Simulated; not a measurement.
Consider the ligand exchange at the Si–C bond: `[SiH3]CCCCl` + `BN[SiH2]C` → `BN([SiH3])[SiH2]C` + `CCCCl`.

Isolated molecules relaxed with PBE0-D4/def2-TZVP; ΔE leaves out vibrations. CBS: MP2 limit from def2 TZ/QZ plus the TZ coupled-cluster correction, frozen cores. This one scheme is used for every species. DFT in def2-TZVPP. Each species was taken in one conformer, which may not be the lowest.

```csv
level,ΔE (kJ/mol)
r2SCAN-D4,-48.5
PBE0-D4,-45.8
RPA@PBE/def2-TZVPP,-51.6
MP2/def2-SVP,-49.2
```

**Question.** What does CCSD(T)/CBS give? (An estimate is asked.)

**Answer.** The calculation gave: -51.7 kJ/mol. The listed levels differ from it by 3.2, 5.9, 0.1, 2.5 kJ/mol.

**Question.** What do rigid-rotor, harmonic-oscillator terms from PBE0-D4/def2-TZVP frequencies (298.15 K, 1 bar) make of the CCSD(T)/CBS value? (Estimate.)

**Answer.** The program gave: ΔZPE = +0.8 kJ/mol, ΔH = -51.1 kJ/mol, ΔS = -6 J/(mol·K), ΔG = -49.1 kJ/mol. Modes under 50 cm⁻¹ make the entropy rough.

Largest T1 diagnostic among the species: 0.012.

Leaving LDA and LC-ωPBE aside and taking each functional with its dispersion term where it has one, the values, not all of them listed here, spread over 13.6 kJ/mol, from BHLYP-D4 to PBE-D4. The D4 term adds −5.9 kJ/mol with B3LYP and −3.1 kJ/mol with PBE0; it sums over pairs of atoms, weighted by their polarisabilities, and B3LYP, whose exchange is more repulsive, gets the larger term.

CCSD(T)/CBS has its own doubt, a few kJ/mol and more with outer-core shells, so smaller differences from it don't rank the levels.

B3LYP here is the variant with VWN-RPA as its local correlation; programs differ in this.

Wall times of runs on species here (11 to 15 atoms): PBE-D4/def2-TZVPP single point (4 runs), 3.3 to 4.6 s each on 2 to 4 threads, plus one NVIDIA H100 GPU for one of the runs; PBE0-D4/def2-TZVP vibrational analysis (4 runs), 90 s to 3.8 min each on 2 to 4 threads, plus one NVIDIA H100 GPU for one of the runs. They ran on various AMD EPYC, Arm Neoverse and Intel Xeon processors (where recorded). Some hosts and some GPUs were shared, so the times are rough. The program was a development build.
